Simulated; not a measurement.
`O[SiH](F)[SiH2]F` + H₂ → `O[SiH](F)[SiH3]` + H–F at 700 K and 1 bar (hydrogenolysis of the Si–F bond).

Isolated molecules relaxed with PBE0-D4/def2-TZVP; ΔE leaves out vibrations. CCSD(T)/CBS adds triple-zeta CCSD(T) − MP2 to the extrapolated MP2 energy (def2 sets, frozen cores). This one scheme is used for every species. One conformer a species, not always the lowest.

| species | CCSD(T)/CBS energy (Eh) | H − E (kJ/mol) | S (J/(mol·K)) |
| --- | --- | --- | --- |
| `O[SiH](F)[SiH2]F` | -855.49429 | 200.9 | 480.5 |
| H₂ | -1.17544 | 46.8 | 155.3 |
| `O[SiH](F)[SiH3]` | -756.23815 | 208.0 | 452.3 |
| H–F | -100.39570 | 45.2 | 198.5 |

H − E and S are ideal-gas, rigid-rotor, harmonic terms from PBE0-D4/def2-TZVP, for one conformer and one mirror image of each species. The MP2-based limit puts H₂ 0.8 mEh under its directly extrapolated value; such offsets cancel only in part. 1 Eh = 2625.50 kJ/mol, R = 8.31446 J/(mol·K).

Problem. By hand: ΔE, ΔH, ΔS and ΔG.

Solution. ΔE = (-756.23815) + (-100.39570) − (-855.49429) − (-1.17544) = 0.03588 Eh = 94.2 kJ/mol. Δ(H − E) = 208.0 + 45.2 − 200.9 − 46.8 = 5.5, so ΔH = 99.7 kJ/mol. ΔS = 452.3 + 198.5 − 480.5 − 155.3 = 15.0 J/(mol·K). ΔG = 99.7 − 700 × (15.0)/1000 = 89.2 kJ/mol.

Problem. By hand: the equilibrium constant, and the temperature at which ΔG would vanish if ΔH and ΔS stayed fixed.

Solution. log₁₀ K = −ΔG/(RT ln 10) = -6.7. ΔG = 0 at ΔH/ΔS = 6647 K, far beyond where these terms or the molecules hold.

ΔH outweighs TΔS. A doubt of 5 kJ/mol in ΔE shifts log₁₀ K by 0.4 here. Other conformers and mirror images would add mixing entropy, several J/(mol·K) or more a flexible species. Modes under 60 cm⁻¹, often nearly free rotors, make the harmonic entropy too high. These are equilibria of isolated gas molecules and say nothing of rates. Largest T1 diagnostic: 0.013 (customary marks: 0.02 for closed shells, 0.045 for open ones).

Wall times of runs on species here (2 to 9 atoms): PBE0-D4/def2-TZVP relaxation (4 runs), 0.15 s to 7.6 min each; PBE0-D4/def2-TZVP vibrational analysis (4 runs), 0.15 s to 5 min each. They ran on 2 to 4 threads of Arm Neoverse V2 (where recorded). Some hosts were shared, so the times are rough. The program was a development build.
